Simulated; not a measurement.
Ionisation ladder of gold, from Au22+ to Au43+. Each ion is in the ground configuration listed by NIST, and IE = E(next ion) - E(this ion). Method: Dirac Kohn-Sham, relativistic LDA (MacDonald-Vosko exchange, VWN5 correlation), spin-unpolarised, spherical densities, finite nucleus; open shells fill j = l - 1/2 first; Fermi nuclear charge, rms radius 5.4371 fm; computed with a radial shooting solver on a logarithmic mesh with Libxc functionals.

| species | configuration | IE, Delta-SCF (eV) | -e(HOMO) (eV) | HOMO | IE, NIST (eV) | kind | error (eV) |
|---|---|---|---|---|---|---|---|
| Au22+ | [Kr] 4d10 4f11 | 660.26 | 636.78 | 4f7/2 | 650 | theory | +10.3 |
| Au23+ | [Kr] 4d10 4f10 | 708.03 | 683.95 | 4f7/2 | 710 | theory | -2.0 |
| Au24+ | [Kr] 4d10 4f9 | 756.99 | 732.31 | 4f7/2 | 760 | theory | -3.0 |
| Au25+ | [Kr] 4d10 4f8 | 807.12 | 781.86 | 4f7/2 | 820 | theory | -12.9 |
| Au26+ | [Kr] 4d10 4f7 | 858.39 | 832.57 | 4f7/2 | 870 | theory | -11.6 |
| Au27+ | [Kr] 4d10 4f6 | 916.43 | 889.86 | 4f5/2 | 930 | theory | -13.6 |
| Au28+ | [Kr] 4d10 4f5 | 970.33 | 943.19 | 4f5/2 | 990 | theory | -19.7 |
| Au29+ | [Kr] 4d10 4f4 | 1025.3 | 997.65 | 4f5/2 | 1040 | theory | -14.7 |
| Au30+ | [Kr] 4d10 4f3 | 1081.4 | 1053.2 | 4f5/2 | 1100 | theory | -18.6 |
| Au31+ | [Kr] 4d10 4f2 | 1138.6 | 1109.9 | 4f5/2 | 1150 | theory | -11.4 |
| Au32+ | [Kr] 4d10 4f1 | 1196.9 | 1167.6 | 4f5/2 | 1210 | theory | -13.1 |
| Au33+ | [Kr] 4d10 | 1474.6 | 1446.8 | 4d5/2 | 1475 | theory | -0.4 |
| Au34+ | [Kr] 4d9 | 1530.5 | 1502.4 | 4d5/2 | 1527 | theory | +3.5 |
| Au35+ | [Kr] 4d8 | 1587.0 | 1558.6 | 4d5/2 | 1584 | theory | +3.0 |
| Au36+ | [Kr] 4d7 | 1644.1 | 1615.5 | 4d5/2 | 1644 | theory | +0.1 |
| Au37+ | [Kr] 4d6 | 1701.8 | 1672.9 | 4d5/2 | 1702 | theory | -0.2 |
| Au38+ | [Kr] 4d5 | 1760.1 | 1730.9 | 4d5/2 | 1758 | theory | +2.1 |
| Au39+ | [Kr] 4d4 | 1846.3 | 1816.3 | 4d3/2 | 1845 | theory | +1.3 |
| Au40+ | [Kr] 4d3 | 1906.7 | 1876.4 | 4d3/2 | 1904 | theory | +2.7 |
| Au41+ | [Kr] 4d2 | 1967.6 | 1937.1 | 4d3/2 | 1967 | theory | +0.6 |
| Au42+ | [Kr] 4d1 | 2029.1 | 1998.3 | 4d3/2 | 2026 | theory | +3.1 |
| Au43+ | [Kr] | 2262.5 | 2232.5 | 4p3/2 | 2261 | theory | +1.5 |

Reference values: NIST Atomic Spectra Database (exp. = measured, semi-emp. = semi-empirical, theory = theoretical value adopted there). The ionisation energy per charge of the ion left behind rises most, in proportion, at Au33+ ([Kr] 4d10), from 36.270 to 43.369 eV. Spin polarisation and multiplet splitting are left out, so open shells lie too high by an amount that depends on their filling.

Beside tabulated values, note that spin-unpolarised runs miss the spin-polarisation part of the exchange energy of open shells.

Time and hardware: 23 timed runs behind this took 0.09 to 0.14 s of wall time each (median 0.12 s), on one thread (processor not recorded).
